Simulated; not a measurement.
Total energies of Cu(C2H4)F (C2H4CuF) from the program at r2SCAN-D4/def2-TZVPD, gas phase (1 Eh = 27.2114 eV = 2625.5 kJ/mol). The reference geometry is relaxed at B3LYP-D4/def2-SVP.

```xyz
8

Cu    1.1603   -0.5138   -0.1721
C    -0.8783   -0.3235   -0.1468
C    -0.2969    0.8340    0.3170
H    -1.1979   -0.4194   -1.1899
H    -1.2394   -1.0931    0.5437
H    -0.1760    1.0191    1.3897
H    -0.1348    1.6927   -0.3431
F     2.7631   -1.1961   -0.3986
```

```csv
state,geometry,energy (Eh)
charge 0 singlet,reference,-1818.99167
charge -1 doublet,reference,-1818.99048
free Cu atom (doublet),–,-1640.46810
free C atom (triplet),–,-37.83299
free H atom (doublet),–,-0.49993
free F atom (doublet),–,-99.72844
```

Work out the vertical electron affinity, to the doublet.

E(charge 0 singlet) − E(charge -1 doublet) = -1818.99167 − (-1818.99048) = -0.00119 Eh = -0.03 eV; so near zero that its sign isn't settled.

What is the binding energy per atom against free atoms?

Atoms: 1 × (-1640.46810) + 2 × (-37.83299) + 4 × (-0.49993) + 1 × (-99.72844) = -1817.86224 Eh. Binding: -1817.86224 − (-1818.99167) = 1.12943 Eh = 30.73 eV, or 3.84 eV for each of 8 atoms (no zero-point energy, no counterpoise term).

At r2SCAN-D4/def2-TZVPD the highest occupied level of the charge -1 doublet lies above zero (up to 2.57 eV). Energy differences put its binding near zero (-0.03 eV; vertical, to the charge 0 singlet, at r2SCAN-D4/def2-TZVPD), which leaves it undecided.

Of two timed runs behind this (r2SCAN-D4/def2-TZVPD single point; inputs of 8 atoms), the shorter took 8 s of wall time and the longer 17 s, on 2 threads of Arm Neoverse V1. Launch command: `dft run in.yaml --threads 2 --pin off --events-out ev --progress --plain --max-ram 4352MiB`. The hosts were shared with other jobs. The program was a development build.
